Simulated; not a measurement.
All-electron atom: Hs7+ in [Rn] 5f14 6d1. Method: Dirac Kohn-Sham, exchange-only PBE, spin-unpolarised, spherical densities, finite nucleus; open shells fill j = l - 1/2 first; Fermi nuclear charge, rms radius 5.97 fm (estimated from 0.836 A^(1/3) + 0.57 fm); computed with a radial shooting solver on a logarithmic mesh with Libxc functionals.

Spin-orbit splittings of the eigenvalues, e(l+1/2) - e(l-1/2), with zeta = 2 splitting/(2l+1) and mean radii in bohr:

[
 {"shell": "2p", "occ.": "6", "splitting (eV)": "8832", "zeta (eV)": "5888", "<r> j=l-1/2": "0.03386", "<r> j=l+1/2": "0.04655"},
 {"shell": "3p", "occ.": "6", "splitting (eV)": "2117", "zeta (eV)": "1412", "<r> j=l-1/2": "0.1056", "<r> j=l+1/2": "0.1282"},
 {"shell": "3d", "occ.": "10", "splitting (eV)": "378.3", "zeta (eV)": "151.3", "<r> j=l-1/2": "0.1095", "<r> j=l+1/2": "0.1158"},
 {"shell": "4p", "occ.": "6", "splitting (eV)": "594.1", "zeta (eV)": "396.1", "<r> j=l-1/2": "0.2404", "<r> j=l+1/2": "0.2822"},
 {"shell": "4d", "occ.": "10", "splitting (eV)": "99.63", "zeta (eV)": "39.85", "<r> j=l-1/2": "0.2741", "<r> j=l+1/2": "0.2855"},
 {"shell": "4f", "occ.": "14", "splitting (eV)": "28.85", "zeta (eV)": "8.242", "<r> j=l-1/2": "0.2655", "<r> j=l+1/2": "0.2708"},
 {"shell": "5p", "occ.": "6", "splitting (eV)": "164.8", "zeta (eV)": "109.9", "<r> j=l-1/2": "0.4979", "<r> j=l+1/2": "0.5822"},
 {"shell": "5d", "occ.": "10", "splitting (eV)": "23.80", "zeta (eV)": "9.520", "<r> j=l-1/2": "0.6221", "<r> j=l+1/2": "0.6485"},
 {"shell": "5f", "occ.": "14", "splitting (eV)": "4.564", "zeta (eV)": "1.304", "<r> j=l-1/2": "0.7841", "<r> j=l+1/2": "0.8028"},
 {"shell": "6p", "occ.": "6", "splitting (eV)": "32.68", "zeta (eV)": "21.79", "<r> j=l-1/2": "1.091", "<r> j=l+1/2": "1.298"},
 {"shell": "6d", "occ.": "1", "splitting (eV)": "3.337", "zeta (eV)": "1.335", "<r> j=l-1/2": "1.578", "<r> j=l+1/2": "1.643"}
]

Time and hardware: the run behind this took 0.19 s on one thread (processor not recorded).
